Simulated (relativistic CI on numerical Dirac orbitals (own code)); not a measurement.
Level scheme of Bh36+

Calculated at this level of theory: Dirac-Coulomb-Breit CI, KLI orbitals optimised for each configuration, model QED, unscaled Slater integrals (own radial code, finite nucleus).

Configuration list (outside the closed core [Kr] 4d10 4f14): 5s2 5p6 5d3, 5s2 5p6 5d2 5f, 5s2 5p5 5d4, 5s2 5p6 5d2 5g, 5s2 5p6 5d2 6s, 5s 5p6 5d4, 5s2 5p6 5d 5f 6s, 5s2 5p6 5d2 6p, 5s 5p6 5d3 5f, 5s2 5p6 5d 5f 5g, 5s2 5p6 5d 5f2, 5s2 5p6 5f3, 5s2 5p6 5f2 5g, 5s2 5p6 5f2 6s, 5s2 5p6 5f2 6p, 5s2 5p6 5d 5g2, 5s2 5p6 5f 5g2, 5s2 5p6 5g3, 5s2 5p6 5g2 6s, 5s2 5p6 5g2 6p, 5s2 5p6 5d 6s2, 5s2 5p6 5f 6s2, 5s2 5p6 5g 6s2, 5s2 5p6 6s2 6p, 5p6 5d5, 5p5 5d6, 5s2 5p6 5d 5f 6p, 5s2 5p6 5f 5g 6p, 5s2 5p6 5f 6s 6p, 5s2 5p6 5f 6p2. Double excitations out of closed p, d and f shells are left out; levels of such configurations are missing from the list, as are those of other unlisted configurations, and high levels can miss mixing partners. These lack a partner that the ground configuration has and come out too high: 5s 5p6 5d3 5f.

The lowest level is 5s2 5p6 5d3 2D_3/2, with 41 % of that term; Hund's rules for 5s2 5p6 5d3 give 4F with J = 3/2, of which the calculation keeps J, while another term leads.

```
No.  Configuration  Term     J   E (eV)    %     Next component (%)  Landé g
  1    5s2 5p6 5d3    2D   3/2    0.000   41                  41 4F    0.747
  2    5s2 5p6 5d3    4F   5/2   27.571   80                  18 2D    1.063
  3    5s2 5p6 5d3    4P   3/2   29.166   38                  34 4F    1.165
  4    5s2 5p6 5d3    4P   1/2   30.841   56                  43 2P    1.795
  5    5s2 5p6 5d3    2G   7/2   31.028   50                  28 4F    1.039
  6    5s2 5p6 5d3    2H   9/2   31.131   48                  41 2G    1.034
  7    5s2 5p6 5d3    2D   5/2   38.078   48                  27 4P    1.222
  8    5s2 5p6 5d3    4F   7/2   57.867   70                  27 2G    1.136
  9    5s2 5p6 5d3    4F   9/2   59.646   49                  40 2H    1.135
 10    5s2 5p6 5d3    4P   3/2   60.514   40                  37 2D    1.106
 11    5s2 5p6 5d3    2P   1/2   61.442   56                  43 4P    1.535
 12    5s2 5p6 5d3    4P   5/2   61.727   46                  32 2D    1.324
 13    5s2 5p6 5d3    2H  11/2   62.780  100                           1.087
 14    5s2 5p6 5d3    2D   5/2   64.787   44                  43 2F    1.084
 15    5s2 5p6 5d3    2F   7/2   64.968   76                  22 2G    1.084
 16    5s2 5p6 5d3    2D   3/2   70.738   83                  13 2P    0.867
 17    5s2 5p6 5d3    2G   9/2   89.766   48                  40 4F    1.174
 18    5s2 5p6 5d3    2P   3/2   93.349   44                  39 2D    1.162
 19    5s2 5p6 5d3    2D   5/2   96.399   58                  22 2F    1.176
 20    5p5 5d4(3P)   4P°   3/2  148.982   20                 19 4D°    1.430
 21    5p5 5d4(3P)   4D°   5/2  173.567   26                 26 6D°    1.489
 22    5p5 5d4(5D)   4P°   1/2  176.706   28                 23 2P°    1.738
 23    5p5 5d4(3P)   4D°   7/2  176.985   24                 21 2F°    1.267
 24    5p5 5d4(3F)   4F°   9/2  177.272   28                 21 4G°    1.207
 25    5p5 5d4(3P)   2D°   3/2  177.333   26                 22 4F°    1.292
 26    5p5 5d4(3F)   4G°  11/2  179.473   31                 28 2H°    1.154
 27    5p5 5d4(1G)   2G°   7/2  179.843   23                 20 2F°    1.083
 28    5p5 5d4(3G)   4F°   5/2  181.613   24                 22 2F°    1.049
 29    5p5 5d4(3F)   4D°   3/2  182.741   22                 18 4P°    1.411
 30    5p5 5d4(3F)   4D°   5/2  184.044   24                 18 4F°    1.249
 31    5p5 5d4(3F)   2G°   9/2  185.508   31                 21 4F°    1.127
 32    5p5 5d4(3F)   4F°   7/2  186.346   25                 23 2F°    1.144
 33    5p5 5d4(1G)   2F°   5/2  189.153   31                 30 4G°    0.835
 34    5p5 5d4(1F)   2D°   3/2  192.980   32                 25 4F°    0.824
 35    5p5 5d4(5D)   4D°   1/2  193.088   33                 27 2P°    0.735
 36    5p5 5d4(5D)   6D°   7/2  202.142   31                 16 6F°    1.365
 37    5p5 5d4(5D)   6D°   9/2  202.655   30                 15 4H°    1.262
 38    5p5 5d4(5D)   6D°   3/2  204.097   22                 18 2P°    1.467
 39    5p5 5d4(5D)   4P°   1/2  204.475   32                 30 4D°    1.524
 40    5p5 5d4(3F)   4G°  11/2  205.167   32                 23 4H°    1.200
 41    5p5 5d4(3G)   4F°   5/2  205.935   24                 22 6P°    1.328
 42    5p5 5d4(3D)   4D°   7/2  206.366   29                 19 4F°    1.143
 43    5p5 5d4(3F)   4D°   5/2  207.255   38                 14 4F°    1.286
 44    5p5 5d4(3G)   4H°  13/2  207.266   45                 45 4I°    1.155
 45    5p5 5d4(3G)   4F°   7/2  208.060   28                 25 4G°    1.184
 46    5s2 5p5 5d4   4G°  11/2  208.066   30                 25 2I°    1.165
 47    5p5 5d4(3H)   4H°   9/2  208.113   26                 20 2G°    1.154
 48    5p5 5d4(3D)   4P°   3/2  208.178   28                 22 4F°    1.326
 49    5p5 5d4(3F)   4F°   5/2  208.773   20                 20 2D°    1.124
 50    5p5 5d4(1I)   2K°  15/2  208.970   52                 48 4I°    1.127
 51    5p5 5d4(1I)   2H°   9/2  209.263   32                 26 4G°    1.076
 52    5p5 5d4(3P)   4D°   7/2  209.948   23                 18 2G°    1.130
 53    5p5 5d4(1G)   2H°  11/2  210.561   50                 18 4H°    1.083
 54    5p5 5d4(1G)   2G°   9/2  210.860   33                 28 4G°    1.138
 55    5p5 5d4(1G)   2F°   5/2  211.190   40                 20 4G°    1.010
 56     5d2(3F) 5f   2G°   7/2  211.513   34                 33 4H°    0.891
 57     5d2(3F) 5f   4I°   9/2  212.107   47                 30 2H°    0.856
 58    5p5 5d4(1I)   2I°  13/2  212.384   55                 30 4H°    1.100
 59    5p5 5d4(3F)   4F°   3/2  212.898   34                 30 2D°    0.945
 60    5p5 5d4(3P)   4D°   7/2  212.971   25                 19 2F°    1.173
 61    5p5 5d4(3F)   4G°  11/2  214.841   48                 21 2H°    1.173
 62    5p5 5d4(3D)   2D°   3/2  215.734   28                 20 4F°    1.130
 63    5p5 5d4(1G)   2F°   5/2  216.626   30                 16 4D°    1.136
 64    5p5 5d4(3H)   2H°   9/2  216.703   27                 20 4F°    1.099
 65    5p5 5d4(3F)   4D°   1/2  216.782   60                 14 2P°    0.633
 66    5s2 5p5 5d4   2D°   3/2  217.721   22                 21 4D°    1.158
 67    5p5 5d4(3P)   4P°   5/2  217.828   23                 23 2D°    1.166
 68     5d2(1D) 5f   2P°   1/2  218.644   27                 17 2S°    0.998
 69    5p5 5d4(3P)   4D°   7/2  218.679   27                 18 4G°    1.157
 70    5p5 5d4(3H)   4G°   5/2  219.701   14  13 5s2 5p6 5d2 5f 2F°    0.959
```

Energies count from the lowest computed level; ° marks odd parity. Percentages are summed over parent terms; the parents shown are those of the largest component, closed shells are left out there.

The mean weight of the leading LS term, summed over parents, in these 70 levels is 38 %, and that of the leading jj configuration (from the same eigenvectors) 93 %, so jj coupling describes them better and the LS labels are nominal.

At this charge energies of transitions that change n are usually good to better than 1 %, and those within a shell (Δn = 0) to a few per cent. Terms inside the open d or f shell come out 10 to 20 % too wide with unscaled integrals.

LS names give the leading component of a level, which can be under half, so a name can repeat, a term be missing and a line seem to break the LS rules.

The run behind this took 2.4 s (wall time) on one thread of Intel Xeon 6975P-C (Granite Rapids). The host was shared, so the time is rough.
